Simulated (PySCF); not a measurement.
## How exact exchange moves a shielding

Molecule: `C#[C][Ge@@H]([NH2])[F]`, C2H4FGeN.

Mapped SMILES: `[CH:1]#[C:2][Ge@@H:3]([NH2:4])[F:5]` (H(Xn): hydrogen on atom n).

GIAO shieldings (ppm, equivalent atoms averaged) in PySCF 2.14 on the PBE0-D3(BJ)/def2-SVP geometry, basis pcSseg-2, gas phase, non-relativistic:

```csv
functional,exact exchange (%),σ(C2),σ(Ge3),σ(N4),σ(F5)
BLYP,0,89.4,1276.7,211.5,314.2
BP86,0,93.1,1283.6,215.4,317.0
PBE,0,92.6,1293.0,216.4,316.7
B3LYP,20,92.6,1328.2,220.2,336.5
mPW1PW91,25,96.4,1353.4,226.0,344.4
BHandHLYP,50,97.5,1408.2,230.9,362.1
HF,100,107.0,1539.4,245.3,393.6
```

Problem. Fit each shielding as a line in the percentage of exact exchange.

Solution. σ(C2) = 91.3 + 0.15 x (rms 1.5 ppm); σ(Ge3) = 1283.8 + 2.54 x (rms 5.6 ppm); σ(N4) = 215.0 + 0.31 x (rms 1.9 ppm); σ(F5) = 318.7 + 0.79 x (rms 3.8 ppm). The functionals also differ in their semilocal parts, which the line can't hold; Hartree–Fock has no correlation at all.

Problem. What does the line predict for PBE0 (25 %), and what does the run give?

Solution. σ(C2): 95.0 predicted, 96.7 computed; σ(Ge3): 1347.3 predicted, 1358.3 computed; σ(N4): 222.8 predicted, 226.8 computed; σ(F5): 338.4 predicted, 343.8 computed ppm.

Cost: 8 timed runs behind this (inputs of 9 atoms) took 20 to 59 s of wall time each (median 37 s), on one thread of Arm Neoverse N1 or Arm Neoverse V2. Of these: HF/pcSseg-2 NMR shielding, 20 s; mPW1PW91/pcSseg-2 NMR shielding, 59 s. Each time covers all that its run computed. The hosts were shared with other jobs, which can slow a run.
